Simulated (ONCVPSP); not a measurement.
# PBEsol ONCV dataset for francium, scalar-relativistic all-electron reference.

ONCVPSP 4.0.1 input, shortened (lines: element, Z, core and valence counts, functional; n l f; lmax; l rc ep ncon nbas qcut; lloc lpopt rc5 dvloc0; l nproj debl; icmod fcfact rcfact), PBEsol, scalar-relativistic:

```
  Fr 87.00   13    3  -116133      upf
    1    0    2.00
    2    0    2.00
    2    1    6.00
    3    0    2.00
    3    1    6.00
    3    2   10.00
    4    0    2.00
    4    1    6.00
    4    2   10.00
    4    3   14.00
    5    0    2.00
    5    1    6.00
    5    2   10.00
    6    0    2.00
    6    1    6.00
    7    1    1.00
    2
    0    2.70    0.00    4    7    4.30
    1    3.95    0.00    4    7    3.80
    2    4.30    0.34    4    7    1.90
    4    5    2.45   -1.00
    0    3    0.90
    1    2    0.80
    2    2    3.10
    1    0.40    0.00
```

In the s channel the program set the typed energies aside and used -1.104, 0.250, 1.150 Ha. In the d channel the program set the typed energies aside and used 0.050, 3.150 Ha.

All-electron outer shells of the reference configuration (PBEsol, scalar-relativistic, ld1.x):

| shell | level (eV) | outermost node (bohr) | outermost maximum (bohr) |
| --- | --- | --- | --- |
| 6s | -30.05 | 0.88 | 1.58 |
| 6p | -13.71 | 1.01 | 1.93 |
| 7p | -1.26 | 2.77 | 7.18 |

Estimate the cutoffs (Ha) at which the residual kinetic energy of the hardest occupied pseudo-wave falls to 1 and 0.1 mHa per electron.

6.5 Ha and 7.9 Ha.

Does the potential have ghost states?

No bound ghost flagged; GHOST(+) flagged for d at 66.8 eV, s at 129.0 eV.

Which valence shell sets the plane-wave cutoff?

6s: 7 Ha for 1 mHa per electron, against 3 Ha for 6p.

Tests: 6s2 6p6 7s1 7p0; 6s2 6p6 7p0; 6s2 6p6 7s0.5 7p0; 6s2 6p5 7s1 7p0. Which has the largest error in its energy relative to the reference configuration, and how large is it?

6s2 6p5 7s1 7p0, with -52 meV (all-electron minus pseudo) on +14.73 eV.

The ONCVPSP run behind this took 5.9 s on one thread (processor not recorded).
